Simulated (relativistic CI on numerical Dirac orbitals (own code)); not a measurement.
## Electric-dipole lines of Ts⁸⁶⁺

Computed by Dirac-Coulomb-Breit CI, KLI orbitals optimised for each configuration, a model potential for QED, unscaled Slater integrals (own radial code, finite nucleus).

Configurations in the expansion (outside the closed core [Ar] 3d10): 4s2 4p, 4s2 4d, 4s 4p2, 4s2 4f, 4p3, 4s 4p 4d, 4s 4p 4f, 4p 4d2, 4s 4d2, 4p 4f2, 4p2 4d, 4s 4d 4f, 4p2 4f, 4s2 5s, 4s 4f2, 4s2 5p. Levels of other configurations are missing.

```tsv
λ vac (Å)	Lower	Upper	A (s⁻¹)	E lower (eV)	E upper (eV)
7.7347	4s 4p 4d 2F°_7/2 [16]	4s 4d2 2G_9/2 [88]	3.52e+13	2010.13	3613.10
7.7360	4s 4p 4d 2F°_5/2 [11]	4s 4d2 4F_5/2 [62]	5.62e+13	1783.33	3386.02
7.7856	4s 4p2 4P_1/2 [2]	4s 4p 4d 2P°_3/2 [14]	8.79e+13	222.11	1814.58
7.7918	4s2 4p 2P°_1/2 [1]	4s2 4d 2D_3/2 [8]	7.74e+13	0.00	1591.21
7.7935	4s 4p2 4P_3/2 [4]	4s 4p 4d 4D°_3/2 [39]	4.63e+13	1453.84	3044.70
7.7941	4s 4p2 2D_3/2 [6]	4s 4p 4d 2F°_5/2 [44]	4.22e+13	1492.59	3083.34
7.7966	4p2 4d 2D_3/2 [17]	4p 4d2 2D°_3/2 [87]	1.07e+14	2020.71	3610.94
7.8121	4s 4p2 4P_1/2 [2]	4s 4p 4d 4D°_1/2 [13]	7.05e+13	222.11	1809.18
7.8152	4p3 2P°_3/2 [9]	4p2 4d 2D_5/2 [58]	4.73e+13	1714.02	3300.47
7.8221	4p3 2P°_3/2 [9]	4p2 4d 2D_3/2 [57]	7.91e+13	1714.02	3299.07
7.8360	4s 4p2 2D_5/2 [5]	4s 4p 4d 2F°_7/2 [42]	5.19e+13	1471.67	3053.89
7.8375	4s 4p 4f 2G_9/2 [28]	4s 4d 4f 4H°_11/2 [141]	6.52e+13	2407.36	3989.29
7.8739	4s 4p2 2D_5/2 [5]	4s 4p 4d 4D°_5/2 [41]	4.11e+13	1471.67	3046.28
7.8771	4s 4p 4f 2G_7/2 [24]	4s 4d 4f 4H°_9/2 [132]	6.92e+13	2333.22	3907.20
7.8899	4s 4p 4d 2P°_3/2 [14]	4s 4d2 4F_5/2 [62]	7.33e+13	1814.58	3386.02
8.2040	4s 4p2 4P_3/2 [4]	4p3 4S°_3/2 [36]	4.15e+13	1453.84	2965.11
8.2482	4s2 4d 2D_5/2 [12]	4s 4p 4d 2D°_5/2 [60]	5.14e+13	1801.57	3304.75
8.2645	4s2 4p 2P°_3/2 [3]	4s 4p2 2P_3/2 [35]	9.19e+13	1261.64	2761.84
8.2859	4s2 4p 2P°_1/2 [1]	4s 4p2 2P_1/2 [7]	6.20e+13	0.00	1496.32
8.2894	4s 4p2 2D_5/2 [5]	4p3 2D°_5/2 [37]	2.65e+13	1471.67	2967.36
8.3066	4s2 4p 2P°_1/2 [1]	4s 4p2 2D_3/2 [6]	3.66e+13	0.00	1492.59
8.3092	4s2 4d 2D_3/2 [8]	4s 4p 4d 2F°_5/2 [44]	8.41e+13	1591.21	3083.34
8.3246	4s 4p 4d 2F°_5/2 [11]	4p2 4d 2G_7/2 [53]	4.43e+13	1783.33	3272.70
8.3260	4s2 4f 2F°_7/2 [21]	4s 4p 4f 2G_9/2 [99]	5.77e+13	2196.59	3685.71
8.3321	4s2 4f 2F°_7/2 [21]	4s 4p 4f 2F_7/2 [98]	5.67e+13	2196.59	3684.62
8.3651	4s 4p 4d 4P°_5/2 [15]	4p2 4d 4D_7/2 [64]	3.70e+13	1995.03	3477.20
8.3719	4s2 4d 2D_5/2 [12]	4s 4p 4d 2F°_7/2 [54]	5.36e+13	1801.57	3282.52
8.4070	4s 4p2 2D_3/2 [6]	4p3 2D°_5/2 [37]	3.13e+13	1492.59	2967.36
22.963	4s2 4p 2P°_3/2 [3]	4s2 4d 2D_5/2 [12]	3.13e+12	1261.64	1801.57
23.026	4s 4p2 2D_5/2 [5]	4s 4p 4d 2F°_7/2 [16]	2.63e+12	1471.67	2010.13
```

Terms are leading LS components. Brackets give the number of a level in order of energy, since labels repeat. The list gives strong lines, with weight on those to low levels, without lines whose two gauges differ by over a factor of 2.5, among the lowest 200 of 320 levels, so that lines to higher ones, which can be the strongest, are missing. Levels whose partners in the same complex of configurations lie outside the list can be far off, and so can their lines. Rates are taken at the computed energies, electric ones in the length gauge.

At this charge energies of transitions that change n are usually good to better than 1 %, and those within a shell (Δn = 0) to a few per cent.

LS names give the leading component of a level, which can be under half, so a name can repeat, a term be missing and a line seem to break the LS rules.

Run time: the calculation behind this took 1.8 s (wall time) on one thread (processor not recorded).
